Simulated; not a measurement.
Reactions of CH$_{4}$OSe (`OC[SeH]`).

Gas-phase electronic energies from the program, PBE0-D4/def2-TZVP geometries. CBS: MP2 limit from def2 TZ/QZ plus the TZ coupled-cluster correction, frozen cores. This one scheme is used for every species. Functionals use def2-TZVPP. For Ge, Se outer-core shells are correlated without core-valence functions, which leaves a few kJ/mol of doubt a bond. Scalar relativity is left out up to krypton. Each species was taken in one conformer, which may not be the lowest.

```csv
reaction,PBE-D4 (eV),CCSD/CBS(def2) (eV),ωB97X-V (eV)
`OC[SeH]` + `O=CO` → `O=COCO` + H₂Se,0.06,-0.01,-0.08
`OC[SeH]` + `OPO` → `OP(O)[SeH]` + CH₃OH,-0.72,-0.65,-0.62
`OC[SeH]` + `O=CO[SiH3]` → `O=C([SeH])O[SiH3]` + CH₃OH,-0.17,-0.11,-0.13
`OC[SeH]` + `C[O][GeH]([F])[F]` → `C[O][Ge]([F])([F])[SeH]` + CH₃OH,-0.90,-0.96,-0.93
`OC[SeH]` + CH₃SH → `CSC[SeH]` + H₂O,-0.46,-0.52,-0.42
`OC[SeH]` + `OC1CC1` → `OC1([SeH])CC1` + CH₃OH,0.00,-0.03,-0.02
`OC[SeH]` + H₂ → H₂Se + CH₃OH,-0.47,-0.64,-0.60
`OC[SeH]` + `[SiH3]Cl` → `OC[SiH2]Cl` + H₂Se,-0.26,-0.28,-0.29
`OC[SeH]` + CH₄ → `CC[SeH]` + H₂O,-0.31,-0.48,-0.36
`OC[SeH]` + `FC1O[SiH2]1` → `FC1([SeH])O[SiH2]1` + CH₃OH,0.06,0.06,0.06
```

**Question.** Give the CCSD(T)/CBS values in the same order. (An estimate is asked.)

**Answer.** The calculation gave: -0.01, -0.67, -0.12, -0.95, -0.55, -0.05, -0.57, -0.27, -0.47, 0.05 eV.

Largest T1 diagnostic: 0.016, for `O=CO`.

Wall times of runs on species here (2 to 11 atoms): PBE-D4/def2-TZVPP single point (23 runs), 0.1 to 5 s each on 2 to 4 threads, plus one NVIDIA H100 GPU for one of the runs; PBE0-D4/def2-TZVP vibrational analysis (18 runs), 0.15 s to 4.2 min each on 2 to 4 threads. They ran on various AMD EPYC, Arm Neoverse and Intel Xeon processors (where recorded). Some hosts and some GPUs were shared with other jobs. The program was a development build.
